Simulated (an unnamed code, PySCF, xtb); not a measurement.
Energy difference 3 R1 → 4 P1, each structure at its B3LYP-D3(BJ)/def2-TZVP stationary point, reached from a drawn start (curvature not checked).
P1: H6Si3 (SMILES [SiH2]1[SiH2][SiH2]1), charge 0, multiplicity 1.
R1: H8Si4 (SMILES [SiH2]1[SiH2][SiH2][SiH2]1), charge 0, multiplicity 1. The ring is planar here, a symmetry-held form; the minimum of cyclotetrasilane is puckered.

| level | reaction energy (kcal/mol) | minus MP2/CBS(cc-pV(T+d)Z, cc-pV(Q+d)Z) + ΔCCSD(T)/cc-pV(T+d)Z |
|---|---|---|
| GFN1-xTB | 98.47 | -0.76 |
| HF/cc-pV(D+d)Z | 101.40 | 2.16 |
| PBE-D3(BJ)/def2-TZVPP | 94.87 | -4.37 |
| BLYP/def2-TZVPP | 87.02 | -12.22 |
| BLYP-D4/def2-TZVPP | 97.00 | -2.24 |
| r2SCAN-D3(BJ)/def2-TZVPP | 93.47 | -5.77 |
| B97M-V/def2-TZVPP | 90.26 | -8.98 |
| B3LYP/def2-TZVPP | 92.12 | -7.12 |
| PBE0-D3(BJ)/def2-TZVPP | 99.87 | 0.63 |
| BHLYP/def2-TZVPP | 98.31 | -0.93 |
| BHLYP-D3(BJ)/def2-TZVPP | 106.30 | 7.06 |
| CAM-B3LYP-D4/def2-TZVPP | 101.06 | 1.83 |
| wB97M-V/def2-TZVPP | 97.62 | -1.62 |
| MP2/cc-pV(D+d)Z | 98.61 | -0.62 |
| MP2/cc-pV(T+d)Z | 99.40 | 0.17 |
| SCS-MP2/cc-pV(D+d)Z | 98.90 | -0.34 |
| SCS-MP2/cc-pV(T+d)Z | 99.89 | 0.65 |
| CCSD/cc-pV(T+d)Z | 99.69 | 0.45 |
| CCSD(T)/cc-pV(D+d)Z | 97.27 | -1.97 |
| MP2/CBS(cc-pV(T+d)Z, cc-pV(Q+d)Z) + ΔCCSD(T)/cc-pV(T+d)Z | 99.24 | 0.00 |

 The comparison column counts from a level with limits of its own.

P less R. No zero-point or thermal terms.

Frozen-core correlation throughout. CBS(a, b) extrapolates the correlation energy as X⁻³ and adds the Hartree–Fock energy of set b.

Run with the unnamed code (Gaussian basis) for Hartree–Fock, density functionals and correlated methods; PySCF for the D3/D4 terms; xtb for the GFN methods. No computed number here is a measurement.

The unnamed code is a quantum-chemistry and plane-wave program.
